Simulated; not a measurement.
Consider the ligand exchange at the Al–C bond: `CB[CH](F)[AlH2]` + `N=CO` → `N=C[O][AlH2]` + `CBCF`.

Calculated with an electronic-structure code (gas phase, PBE0-D4/def2-TZVP geometries, no zero-point term in ΔE). CBS: MP2 limit from def2 TZ/QZ plus the TZ coupled-cluster correction, frozen cores. This one scheme is used for every species. Functionals use def2-TZVPP. One conformer a species, not always the lowest.

`CB[CH](F)[AlH2]`:

Cartesian coordinates in Å:
```
C 0.742 -1.141 0.048
B -0.015 -0.103 1.023
C -1.309 0.418 0.562
F -1.991 1.401 1.218
Al 0.113 0.964 -0.970
H 0.097 -1.747 -0.592
H 1.313 -1.812 0.696
H 1.553 -0.732 -0.595
H 0.586 0.398 1.926
H -1.978 -0.097 -0.135
H -0.377 0.420 -2.370
H 1.267 2.031 -0.811
```

`N=CO`:

Cartesian coordinates in Å:
```
N -0.555 -0.812 -0.329
C 0.074 0.262 -0.148
O 0.692 0.538 1.004
H -0.958 -0.851 -1.259
H 0.205 1.082 -0.857
H 0.541 -0.220 1.588
```

`N=C[O][AlH2]`:

```xyz
8

N    -0.214    1.918    0.146
C    -0.418    0.904    0.862
O    -0.471   -0.383    0.494
Al    0.365   -1.418   -0.578
H    -0.065    1.669   -0.832
H    -0.602    1.034    1.930
H    -0.224   -2.872   -0.684
H     1.627   -0.854   -1.338
```

`CBCF`:

```xyz
10

C    -0.747   -0.365   -1.091
B     0.394    0.343   -0.304
C     0.507    0.165    1.238
F     1.557    0.837    1.846
H    -0.311   -1.004   -1.869
H    -1.433   -0.967   -0.492
H    -1.330    0.383   -1.643
H     1.190    1.027   -0.882
H     0.602   -0.906    1.479
H    -0.429    0.488    1.719
```

```
             level  ΔE (eV)
           ωB97M-V    -1.14
               PBE    -0.92
              PBE0    -1.04
     HF/def2-TZVPP    -1.86
SCS-MP2/def2-TZVPP    -1.34
    MP2/def2-QZVPP    -1.20
SCS-MP2/def2-QZVPP    -1.33
     MP2/CBS(def2)    -1.19
```

Problem. What does CCSD(T)/CBS give? (Estimate.)

Solution. The program gave: -1.20 eV. The listed levels differ from it by 0.06, 0.28, 0.16, -0.66, -0.14, 0.00, -0.13, 0.01 eV.

Largest T1 diagnostic among the species: 0.015.

From PBE to PBE0 (25 % exact exchange), in def2-TZVPP and without D4, ΔE moves by −0.12 eV. The D4 term adds +0.07 eV with B3LYP and +0.03 eV with PBE0; it sums over pairs of atoms, weighted by their polarisabilities, and B3LYP, whose exchange is more repulsive, gets the larger term.

B3LYP here is the variant with VWN-RPA as its local correlation; programs differ in this.

CCSD(T)/CBS has its own doubt, a few kJ/mol and more with outer-core shells, so smaller differences from it don't rank the levels.

Wall times of runs on species here (6 to 12 atoms): PBE0-D4/def2-TZVPP single point (4 runs), 0.85 to 3 s each on 2 to 4 threads; B97M-V/def2-TZVPP single point (3 runs), 3.3 to 9 s each on 2 threads; MP2/def2-QZVPP single point (3 runs), 16 to 25 s each on 2 to 4 threads; PBE0-D4/def2-TZVP relaxation (4 runs), 8 s to 1.9 min each on 2 to 4 threads; PBE0-D4/def2-TZVP vibrational analysis (3 runs), 23 to 99 s each on 2 threads; CCSD(T)/def2-QZVPP single point, 9.2 min on 2 threads. They ran on various Arm Neoverse and Intel Xeon processors. The hosts were shared, so the times are rough. The program was a development build.
